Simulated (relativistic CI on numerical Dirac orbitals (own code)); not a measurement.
## Rn13+: sensitivity of the levels to the model

Base calculation: Dirac-Coulomb-Breit CI, separate exchange-only KLI orbitals for each configuration, QED by a radiative potential, unscaled Slater integrals.

CI space (outside the closed core [Kr] 4d10 4f14): 5s²5p⁶5d⁵, 5s²5p⁶5d⁴5f, 5s²5p⁵5d⁶, 5s²5p⁶5d⁴6s, 5s²5p⁶5d⁴6p, 5s5p⁶5d⁶, 5s²5p⁶5d³6s6p, 5s²5p⁶5d³5f6s, 5s²5p⁶5d⁴7s, 5s²5p⁶5d³6s², 5s²5p⁶5d²5f6s², 5s²5p⁶5d²6s²6p, 5s²5p⁶5d²6s²7s, 5p⁶5d⁷, 5p⁵5d⁸. Double excitations out of closed p, d and f shells are left out; levels of such configurations are missing from the list, as are those of other unlisted configurations, and high levels can miss mixing partners.

The lowest level and the first level of each name with at least 55 % of one term (blank where a level has no safe partner in the second run):

| Level | Base (cm⁻¹) | Shift (cm⁻¹) |
| --- | --- | --- |
| 5s²5p⁶5d⁵ ⁶S5/2 | 0 | 0 |
| 5s²5p⁶5d⁵ ⁴P1/2 | 61378 | -87 |
| 5s²5p⁶5d⁵ ²I11/2 | 88253 | -162 |
| 5s²5p⁶5d⁵ ⁴D1/2 | 92303 | -172 |
| 5s²5p⁶5d⁵ ²I13/2 | 97313 | -168 |
| 5s²5p⁶5d⁵ ²G7/2 | 112163 | -167 |
| 5s²5p⁶5d⁵ ⁴F5/2 | 113514 | -170 |
| 5s²5p⁶5d⁵ ²H11/2 | 146119 | -269 |
| 5s²5p⁶5d⁵ ²P3/2 | 162453 | -158 |
| 5s²5p⁶5d⁵ ²P1/2 | 186221 | -238 |
| 5s²5p⁶5d⁴6s ⁶D3/2 | 499504 | -1407 |
| 5s²5p⁶5d⁴6s ⁶D5/2 | 514522 | -1440 |
| 5s²5p⁶5d⁴6s ⁴H11/2 | 563697 | -1497 |
| 5s²5p⁶5d⁴6s ⁴H13/2 | 569837 | -1500 |

At this charge energies of transitions that change n are usually good to better than 1 %, and those within a shell (Δn = 0) to a few per cent. Terms inside the open d or f shell come out 10 to 20 % too wide with unscaled integrals. Levels and lines within the n = 5 or 6 shells can be off by up to 10 % or somewhat more, and those that change n by about 2 %, since core polarisation is missing.

(1) One thing was changed in a second run, which moved the levels as shown. Which?
A. P86 correlation estimate
B. configuration mixing switched off
C. Breit term removed
D. QED terms removed

Answers

(1) D. QED terms removed. QED shifts follow the density of s (and p1/2) electrons at the nucleus, so configurations move by their count of such electrons; where none moves, the smaller shifts of p3/2 electrons and of j = l + 1/2 against j = l − 1/2 set the pattern.

LS names give the leading component of a level, which can be under half, so a name can repeat, a term be missing and a line seem to break the LS rules.

Time and hardware: of two timed runs behind this, the shorter took 1.9 s of wall time and the longer 2.1 s, on one thread of Intel Xeon Platinum 8375C (Ice Lake). The hosts were shared, so the times are rough.
